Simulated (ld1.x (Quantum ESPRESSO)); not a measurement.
## Bk, ultrasoft: configuration errors across variants

- Element: Bk (Z = 97)
- Generator: ld1.x (Quantum ESPRESSO) 7.5
- Type: ultrasoft
- Functional: LDA (PZ)
- Relativity: scalar-relativistic
- Frozen core: [Xe] 4f14 5d10 6s2
- Valence charge: 17
- Reference configuration: 5f8.5 6p6 6d0.5 7s2 7p0
- Partial waves: 7s (bound): rcut 2.70, rcutus 3.60 bohr; 7s channel at 4.75 Ry: rcut 2.70, rcutus 3.60 bohr; 6p (bound): rcut 2.20, rcutus 2.40 bohr; 7p (bound, empty): rcut 2.20, rcutus 2.40 bohr; 6d (bound): rcut 3.05, rcutus 3.75 bohr; 6d channel at 0.2 Ry: rcut 3.05, rcutus 3.75 bohr; 5f (bound): rcut 0.80, rcutus 1.10 bohr; 5f channel at 1.1 Ry: rcut 0.80, rcutus 1.10 bohr
- Local potential: all-electron potential smoothed inside 3.00 bohr (lloc = -2)
- Core correction: Bessel-smoothed model core inside 0.80 bohr
- Augmentation charge: PSQ, radius 0.90 bohr

All-electron excitation energies from the reference (eV): (1) 5f9 6p6 6d0 7s2 7p0 -1.712; (2) 5f9 6p6 6d0 7s1 7p0 5.077; (3) 5f9 6p6 6d0 7s0 7p0 17.521; (4) 5f9 6p6 6d0 7s0 7p1 9.437; (5) 5f8 6p6 6d1 7s2 7p0 2.451; (6) 5f8 6p6 6d0 7s2 7p0 7.792; (7) 5f9 6p6 6d0.5 7s1.5 7p0 -0.177; (8) 5f8.5 6p6 6d0.5 7s2 7p0 spin -3.970.

Spin tests fill each open shell by Hund’s rule, majority spin first.

The overlap operator is not positive definite (basis up to 400 Ry) in “local potential all-electron potential smoothed inside 2.02 bohr (lloc = -2)”. Such files are unfit for use, however small their errors in these radial tests.

6 further variants failed, have other tests or too few solved ones, and are left out.

A true bound ghost makes a file unfit for plane-wave use even where its test errors are small: the radial tests pick states by their node count and pass the ghost by.

Errors AE − PS in meV (a dash: test not solved or not reliable):

| change | (1) | (2) | (3) | (4) | (5) | (6) | (7) | (8) | bound ghosts |
| --- | --- | --- | --- | --- | --- | --- | --- | --- | --- |
| base | -46 | -64 | -100 | -87 | -4.3 | +27 | -40 | -23 | none |
| waves 6p (bound): rcut 2.20, rcutus 3.70 bohr; 7p (bound): rcut 2.20, rcutus 3.70 bohr | – | – | – | – | – | – | – | – | none |
| local potential all-electron potential smoothed inside 2.02 bohr (lloc = -2) | -44 | -61 | -95 | -83 | +7.7 | +17 | -37 | -21 | not determined (overlap not positive) |
| wave 7s channel at 4.75 Ry: rcut 2.70, rcutus 3.60 bohr becomes 7s channel at -0.02 Ry: rcut 2.70, rcutus 3.60 bohr | – | – | – | – | – | – | – | – | none |

Q: Give the same row for: local potential all-electron potential smoothed inside 2.20 bohr (lloc = -2).

A: -46, -63, -96, -84, -3.5, +15, -40, -23; bound ghosts: s.

Timing: 5 timed runs behind this took 4.5 to 13 s of wall time each (median 8.8 s), on one thread (processor not recorded).
